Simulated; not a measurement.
Reactions of `N#CCCl`.

Calculated with an electronic-structure code (gas phase, PBE0-D4/def2-TZVP geometries, no zero-point term in ΔE). CCSD(T)/CBS is the MP2 limit (def2-TZVPP, def2-QZVPP) plus CCSD(T) − MP2 in def2-TZVPP, frozen cores. This one scheme is used for every species. Functionals use def2-TZVPP. For Se outer-core shells are correlated without core-valence functions, which leaves a few kJ/mol of doubt a bond. Scalar relativity is left out up to krypton. Each species was taken in one conformer, which may not be the lowest.

| reaction | ωB97M-V (kJ/mol) | MP2/CBS(def2) (kJ/mol) |
| --- | --- | --- |
| `N#CCCl` + trichlorosilane → `N#C[Si](Cl)(Cl)Cl` + `CCl` | -52 | -58 |
| `N#CCCl` + HCl → `ClCCl` + `C#N` | 42 | 41 |
| `N#CCCl` + ethanol → `CCOCC#N` + HCl | -3 | 2 |
| `N#CCCl` + ethanol → `OCCCCl` + `C#N` | 3 | -1 |
| `N#CCCl` + H₂Se → `N#CC[SeH]` + HCl | -26 | -33 |

(1) Give the CCSD(T)/CBS values in the same order. (Estimate.)

Largest T1 diagnostic: 0.014, for `C#N`.

## Answers

(1) The program gave: -55, 40, -2, -2, -29 kJ/mol.

Wall times of runs on species here: PBE0-D4/def2-TZVP vibrational analysis (10 runs), 1.5 to 93 s each. They ran on 2 to 4 threads of various AMD EPYC, Arm Neoverse and Intel Xeon processors (where recorded). Some shared hosts; development build.
